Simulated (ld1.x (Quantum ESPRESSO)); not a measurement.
**Transferability test, TM potential for Am (Z = 95)**

| Property | Result |
| --- | --- |
| Element | Am |
| Generator | ld1.x (Quantum ESPRESSO) 7.5 |
| Type | norm-conserving Troullier–Martins (Kleinman–Bylander form) |
| Functional | PBE |
| Relativity | scalar-relativistic |
| Frozen core | [Xe] 4f14 5d10 |
| Valence charge | 17 |
| Reference configuration | 5f7 6s2 6p6 6d0 7s2 7p0 |
| Partial waves | 6p (bound): rc 2.15 bohr; 6d (bound, empty): rc 1.05 bohr; 5f (bound): rc 1.40 bohr; 6s (bound): rc 1.30 bohr |
| Local potential | the s channel |
| Core correction | Bessel-smoothed model core inside 1.00 bohr |

Occupied shells without a wave of their own: 7s. They enter only through the test configuration that unscreens the potential, and ld1.x also counts them in the model core charge.

Energies are relative to the spin-unpolarised reference configuration 5f7 6s2 6p6 6d0 7s2 7p0; without spin polarisation the order of configurations can differ from experiment. The frozen-core shift is the all-electron ΔE with the core orbitals held at their reference shape minus the fully relaxed ΔE.

ld1.x takes every shell without a wave as core, so the model core holds the 7s electrons as well and exchange and correlation see them twice. This cancels in the reference configuration, but the file is broken for other ones, and its errors say nothing about a proper core correction.

| valence configuration | charge | ΔE all-electron (eV) | error AE − PS (meV) | frozen-core shift (meV) |
| --- | --- | --- | --- | --- |
| 5f7 6s2 6p6 6d0 7s1 7p0 | +1 | 6.391 | -204 | +6.1 |
| 5f7 6s2 6p6 6d0 7s0 7p0 | +2 | 18.267 | -690 | +15 |
| 5f6 6s2 6p6 6d0 7s0 7p0 | +3 | 40.959 | -932 | -13 |
| 5f6 6s2 6p6 6d0 7s2 7p0 | +1 | 7.923 | +12 | -29 |
| 5f7 6s2 6p6 6d0 7s0 7p1 | +1 | 10.394 | -269 | +9.4 |
| 5f7 6s1 6p6 6d0 7s2 7p0 | +1 | 56.028 | -93 | +67 |
| 5f7 6s2 6p5 6d0 7s2 7p0 | +1 | 27.475 | -86 | +50 |

Levels in the configuration 5f7 6s2 6p6 6d0 7s0 7p0:

```csv
level,all-electron (eV),pseudo (eV)
5f,-16.054,-16.330
6s,-64.493,-64.754
6p,-36.475,-36.730
```

A variational frozen-core shift is positive and of second order in the change. This column holds negative values, so the frozen-core run of ld1.x carries numerical noise or an error of first order here, and the column gives no more than the rough size of the effect.

Note: ghost state, extra bound levels that the all-electron valence spectrum of the same l lacks: d at -8.7 eV. A true bound ghost makes a file unfit for plane-wave use.

The calculation behind this needed 3.3 s on one thread (processor not recorded).
